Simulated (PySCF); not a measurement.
[RuCp(CO)2(C2H2)]+, C9H7O2Ru (charge +1 and singlet state).
Bonds: Ru1–C2, Ru1–C3, Ru1–C4, Ru1–C5, Ru1–C6, Ru1–C12, Ru1–C14, Ru1–C16, Ru1–C17, C2–C3, C2–C6, C3–C4, C4–C5, C5–C6, C12–O13, C14–O15, C16–C17. Hydrogens: H7 on C2; H8 on C3; H9 on C4; H10 on C5; H11 on C6; H18 on C16; H19 on C17.

Level of theory: PBE0-D3(BJ)/def2-SVP geometry optimisation, gas phase, def2 core potentials past Kr in PySCF.

**Question.** How far are the bound atoms from Ru1?

**Answer.** 9 atoms: C12 1.894 Å, C14 1.894 Å, C5 2.195 Å, C17 2.222 Å, C16 2.225 Å, C6 2.231 Å, C4 2.231 Å, C2 2.248 Å, C3 2.249 Å. The nearest atom not counted as bound is H10, at 2.95 Å.

**Question.** List the angles at Ru1, the widest 15.

**Answer.** 
```csv
angle,degrees,distance of the outer atoms (Å)
C2–Ru1–C14,153.5,4.03
C5–Ru1–C16,152.2,4.29
C3–Ru1–C12,152.1,4.02
C5–Ru1–C17,150.9,4.28
C4–Ru1–C12,140.9,3.89
C6–Ru1–C14,138.4,3.86
C6–Ru1–C17,136.5,4.14
C4–Ru1–C16,134.6,4.11
C3–Ru1–C14,117.4,3.54
C6–Ru1–C16,116.1,3.78
C2–Ru1–C12,115.4,3.51
C4–Ru1–C17,114.0,3.74
C14–Ru1–C16,105.2,3.28
C12–Ru1–C17,104.9,3.27
C5–Ru1–C12,103.9,3.23
```

**Question.** Describe the arrangement about Ru1 in numbers.

**Answer.** Angles from 32.5° to 153.5°. Some of the bound atoms are bonded to each other. The Ru–C distances aren't all alike: 1.894 to 2.249 Å.

**Question.** What are the other bond lengths?

**Answer.** C2–C3, C4–C5, C5–C6 1.434 Å; C2–C6, C3–C4 1.418 Å; C12–O13, C14–O15 1.135 Å; C16–C17 1.245 Å. (A selection.)

**Question.** Give some angles away from the centre.

**Answer.** Ru1–C2–C3 71.4°, C3–C2–C6 107.9°, Ru1–C4–C5 69.7°, Ru1–C12–O13 177.9°, Ru1–C16–C17 73.6°.

**Question.** What are the rotational constants (commonest isotopes, rigid rotor)?

**Answer.** A = 1079, B = 844.8, C = 778.0 MHz: an asymmetric top.

Point group: near Cs, missed by 0.10 Å at most; the miss may be what the optimiser left on a soft mode. Charge +1, singlet. Stationary, but not proved a minimum.

Time: 17 min wall; peak memory 1.2 GiB. Hardware: Intel Xeon at 2.70 GHz, one thread, on a shared host. These figures are those of the optimisation.
